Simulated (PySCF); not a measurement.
Field gradients from PBE0/pcSseg-1 densities (PySCF, non-relativistic) at GFN2-xTB geometries, isolated species, one conformer each; χzz is the principal value of largest magnitude, with Q(14N) = 0.02044 b, Q(17O) = −0.0256 b. GFN2-xTB bond lengths can be off by several hundredths of an ångström, more for odd bonds, and the gradients follow them. With so small a basis the couplings can be 20 % off.

(1) Rank these 14N sites by the size of the quadrupole coupling, smallest first.
A. N6 (nitrile nitrogen) in `[CH3:1][O:2][C@@H:3]([CH2:4][C:5]#[N:6])[Si@@H:7]([NH2:8])[O:9][SiH3:10]`
B. N3 (pyrrole-type nitrogen) in `[CH2:1]=[C:2]([n:3]1[cH:4][cH:5][cH:6][cH:7]1)[Si@@H:8]([NH2:9])[F:10]`
C. The nitrogen bridging silicon atoms of `[SiH3]N([SiH3])[Si@H]([SiH3])Cl`
D. The silicon-bound nitrogen of `C=CCN[SiH2]C(C)=O`

(2) These 17O couplings (χzz in MHz, η) are listed in rising order: (-10.14, 0.40); (-6.452, 0.09); (9.012, 0.09); (10.78, 0.55); (12.25, 0.56). Assign them to: the carbonyl oxygen of `C=CCN[SiH2]C(C)=O`; the silyl ether oxygen of `CCN[Si@@H]1C=CCO1`; the amide oxygen of `NC(=O)[C@H]1CC[SiH2]C1`; O9 (siloxane oxygen) in `[CH3:1][O:2][C@@H:3]([CH2:4][C:5]#[N:6])[Si@@H:7]([NH2:8])[O:9][SiH3:10]`; the ketone oxygen of `N#CC1=CCC1=O`.

## Answers

(1) B (2.685 MHz), C (2.942 MHz), A (4.551 MHz), D (4.928 MHz).

(2) -10.14 MHz, η 0.40: the silyl ether oxygen of `CCN[Si@@H]1C=CCO1`; -6.452 MHz, η 0.09: O9 (siloxane oxygen) in `[CH3:1][O:2][C@@H:3]([CH2:4][C:5]#[N:6])[Si@@H:7]([NH2:8])[O:9][SiH3:10]`; 9.012 MHz, η 0.09: the amide oxygen of `NC(=O)[C@H]1CC[SiH2]C1`; 10.78 MHz, η 0.55: the ketone oxygen of `N#CC1=CCC1=O`; 12.25 MHz, η 0.56: the carbonyl oxygen of `C=CCN[SiH2]C(C)=O`.

All sites together:

```
nucleus                                                                                                  site  Vzz (au)     η  χzz (MHz)
    14N     N6 (nitrile nitrogen) in [CH3:1][O:2][C@@H:3]([CH2:4][C:5]#[N:6])[Si@@H:7]([NH2:8])[O:9][SiH3:10]    -0.948  0.03     -4.551
    14N                                                       the silicon-bound nitrogen of C=CCN[SiH2]C(C)=O    -1.026  0.33     -4.928
    14N  N3 (pyrrole-type nitrogen) in [CH2:1]=[C:2]([n:3]1[cH:4][cH:5][cH:6][cH:7]1)[Si@@H:8]([NH2:9])[F:10]    -0.559  0.20     -2.685
    14N                                the nitrogen bridging silicon atoms of [SiH3]N([SiH3])[Si@H]([SiH3])Cl    -0.613  0.07     -2.942
    17O                                                              the carbonyl oxygen of C=CCN[SiH2]C(C)=O    -2.037  0.56      12.25
    17O                                                           the silyl ether oxygen of CCN[Si@@H]1C=CCO1     1.686  0.40     -10.14
    17O                                                            the amide oxygen of NC(=O)[C@H]1CC[SiH2]C1    -1.498  0.09      9.012
    17O      O9 (siloxane oxygen) in [CH3:1][O:2][C@@H:3]([CH2:4][C:5]#[N:6])[Si@@H:7]([NH2:8])[O:9][SiH3:10]     1.073  0.09     -6.452
    17O                                                                     the ketone oxygen of N#CC1=CCC1=O    -1.793  0.55      10.78
```

Run times: 7 timed runs behind this (PBE0/pcSseg-1 NMR shielding; inputs of 10 to 22 atoms) took 12 s to 2.1 min of wall time each (median 63 s), on one thread of Arm Neoverse N1 or Arm Neoverse V2. The hosts were shared with other jobs, which can slow a run.
